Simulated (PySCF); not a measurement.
**Electron correlation in Ca⁻ (calcium, charge -1)**

[Ar] 3d1 4s2, 2D determinant. All numbers are calculated (PySCF 2.14, the spin-free X2C one-electron Hamiltonian (Gaussian nucleus), in x2c-QZVPPall with one added diffuse shell each of s, p, d, f type (12s8p5d4f, 89 functions)). Frozen: [Ar]; 3 electrons correlated.

```tsv
level	correlation energy (mhartree)
CCSD	-33.27
(T)	-1.26
CCSD(T)	-34.53
```

Diagnostics: T1 = 0.071, D1 = 0.1714, largest double amplitude 0.096.

Is a single reference adequate?

Not fully. The configuration of this anion was assumed by filling the next shell in order. It is not the known or likely ground configuration (Ca⁻, Sr⁻ and Ba⁻, for instance, bind a p electron), so these values are not the electron affinity of the element. T1 exceeds 0.03, a sign that the reference determinant is poor.
